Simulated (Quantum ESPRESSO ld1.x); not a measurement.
Results of a calculation; reference values are marked as such.
All-electron atom: the plutonium ion Pu3+ in [Rn] 5f5.

Level of theory: Dirac Kohn-Sham, LDA (Slater exchange, Perdew-Zunger correlation), spin-unpolarised, spherical densities, point nucleus; open shells are shared between the two j in proportion to 2j + 1; speed of light set to 1370.36 atomic units (10 times the physical value, a model run) (ld1.x of Quantum ESPRESSO 7.5).

Energy parts (eV):
part                    energy
total                  -735294
kinetic                 736213
electron-nucleus      -1743386
Hartree                 283853
exchange-correlation    -11974

Orbitals (lengths in bohr, moments of r in powers of bohr; r(90%) holds 90 % of the orbital's charge):
orbital	occ.	eigenvalue (eV)	<1/r>	<r^2>	r(90%)
1s1/2	2	-105138	93.62	0.0003449	0.0286
2s1/2	2	-18347.8	22.23	0.005285	0.103
2p1/2	2	-17769.1	22.28	0.003875	0.0912
2p3/2	4	-17738.9	22.23	0.003886	0.0914
3s1/2	2	-4673.57	8.763	0.03177	0.243
3p1/2	2	-4388.46	8.731	0.02894	0.235
3p3/2	4	-4381.62	8.718	0.02899	0.235
3d3/2	4	-3847.94	8.672	0.02188	0.211
3d5/2	6	-3846.02	8.668	0.02190	0.211
4s1/2	2	-1208.49	3.981	0.1420	0.505
4p1/2	2	-1075.94	3.907	0.1421	0.509
4p3/2	4	-1074.15	3.902	0.1424	0.510
4d3/2	4	-826.585	3.756	0.1405	0.516
4d5/2	6	-826.130	3.755	0.1406	0.516
4f5/2	6	-482.296	3.526	0.1307	0.516
4f7/2	8	-482.162	3.526	0.1308	0.516
5s1/2	2	-282.560	1.865	0.5926	1.03
5p1/2	2	-230.479	1.776	0.6445	1.08
5p3/2	4	-230.043	1.774	0.6456	1.08
5d3/2	4	-138.727	1.573	0.7994	1.22
5d5/2	6	-138.634	1.573	0.7999	1.22
6s1/2	2	-60.4063	0.8014	2.891	2.28
6p1/2	2	-45.5611	0.7152	3.588	2.56
6p3/2	4	-45.4891	0.7143	3.595	2.56
5f5/2	2.14286	-35.0084	1.108	1.676	1.86
5f7/2	2.85714	-34.9945	1.107	1.677	1.86
6d3/2	0	-24.0457	0.5270	6.434	3.49
6d5/2	0	-24.0361	0.5268	6.438	3.49
7s1/2	0	-19.6866	0.3611	13.64	4.92

The highest occupied level is 5f7/2 at -34.994 eV. The density falls to 0.001 e/bohr^3 at r = 3.56 bohr.

Run time: the run behind this took 2 s (wall time) on one thread (processor not recorded).
